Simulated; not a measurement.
The fermium ion Fm+, configuration [Rn] 5f11 7s1 7p1 (not the ground configuration).

Calculated with a radial shooting solver on a logarithmic mesh with Libxc functionals: Dirac Kohn-Sham, BLYP, spin-unpolarised, spherical densities, point nucleus; open shells are shared between the two j in proportion to 2j + 1.

Energy parts (Ry):
| part | energy |
|---|---|
| total | -69848.1866 |
| kinetic | 90605.3473 |
| electron-nucleus | -184944.5600 |
| Hartree | 25616.0182 |
| exchange-correlation | -1124.9921 |

Orbitals (lengths in bohr, moments of r in powers of bohr; <r^-3> diverges for s and p1/2; r(90%) holds 90 % of the orbital's charge):
\begin{tabular}{lrrrr}
orbital & occ. & eigenvalue (Ry) & <r^-3> & r(90%) \\ \hline
1s1/2 & 2 & -10480.40 & - & 0.0224 \\
2s1/2 & 2 & -2022.899 & - & 0.0787 \\
2p1/2 & 2 & -1954.479 & - & 0.0677 \\
2p3/2 & 4 & -1523.948 & 48060 & 0.0828 \\
3s1/2 & 2 & -524.4629 & - & 0.191 \\
3p1/2 & 2 & -493.6088 & - & 0.184 \\
3p3/2 & 4 & -392.2332 & 12370 & 0.212 \\
3d3/2 & 4 & -345.5303 & 2221 & 0.188 \\
3d5/2 & 6 & -326.0947 & 1620 & 0.196 \\
4s1/2 & 2 & -140.5631 & - & 0.399 \\
4p1/2 & 2 & -126.3782 & - & 0.400 \\
4p3/2 & 4 & -98.85604 & 3418 & 0.454 \\
4d3/2 & 4 & -76.98189 & 586.5 & 0.456 \\
4d5/2 & 6 & -72.10747 & 414.8 & 0.471 \\
4f5/2 & 6 & -43.27970 & 107.6 & 0.464 \\
4f7/2 & 8 & -41.92582 & 99.49 & 0.472 \\
5s1/2 & 2 & -33.08914 & - & 0.799 \\
5p1/2 & 2 & -27.25937 & - & 0.830 \\
5p3/2 & 4 & -20.11689 & 881.6 & 0.945 \\
5d3/2 & 4 & -11.71304 & 129.9 & 1.05 \\
5d5/2 & 6 & -10.65701 & 90.02 & 1.10 \\
6s1/2 & 2 & -5.39266 & - & 1.76 \\
6p1/2 & 2 & -3.64137 & - & 1.99 \\
6p3/2 & 4 & -2.50132 & 130.3 & 2.38 \\
5f5/2 & 4.71429 & -1.47098 & 12.76 & 1.68 \\
5f7/2 & 6.28571 & -1.31873 & 11.40 & 1.74 \\
7s1/2 & 1 & -0.88366 & - & 4.67 \\
7p1/2 & 0.333333 & -0.57166 & - & 5.78 \\
7p3/2 & 0.666667 & -0.46034 & 13.43 & 6.72 \\
\end{tabular}

The highest occupied level is 7p3/2 at -6.263 eV. Summed over all electrons, <r^2> = 82.80 bohr^2, which gives a Langevin (diamagnetic) susceptibility term of -65.6 x 10^-6 cm^3/mol. The density falls to 0.001 e/bohr^3 at r = 4.97 bohr.

The run behind this needed 0.32 s (wall time) on one thread (processor not recorded).
